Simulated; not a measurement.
The ytterbium ion Yb+, 69 electrons, occupied as [Xe] 4f13 5d1 6s1 (not the ground configuration). Calculated with a radial shooting solver on a logarithmic mesh with Libxc functionals: scalar-relativistic Kohn-Sham, SCAN, spin-polarised, spherical densities, finite nucleus; open shells are filled with parallel spins first (spin-orbit coupling, left out, can overturn this in heavy ions); meta-GGA in the generalised Kohn-Sham scheme; Fermi nuclear charge, rms radius 5.3108 fm.

Radial electron density D(r) = 4 pi r^2 rho(r):

```
   r/bohr * D(r) (the largest magnitude, 127, reaches the edge; | marks zero)
  0.00285 |           *
 0.003893 |                 *
 0.005276 |                        *
  0.00715 |                               *
 0.009769 |                                      *
  0.01324 |                                        *
  0.01794 |                                      *
  0.02451 |                                   *
  0.03322 |                                      *
  0.04502 |                                                *
  0.06151 |                                                      *
  0.08336 |                                               *
    0.113 |                                         *
   0.1543 |                                                *
   0.2092 |                                          *
   0.2835 |                         *
   0.3873 |                         *
   0.5249 |                         *
   0.7114 |              *
   0.9641 |       *
    1.317 |    *
    1.785 | *
    2.419 |*
    3.305 *
    4.479 *
     6.07 *
    8.293 *
```

D(r) has 4 maxima, at r = 0.0135, 0.0605, 0.169, 0.458 bohr, and minima at 0.0257, 0.110, 0.322 bohr, inside which lie 1.91, 11.14, 29.67 electrons.

The calculation behind this took 0.3 s of wall time on one thread (processor not recorded).
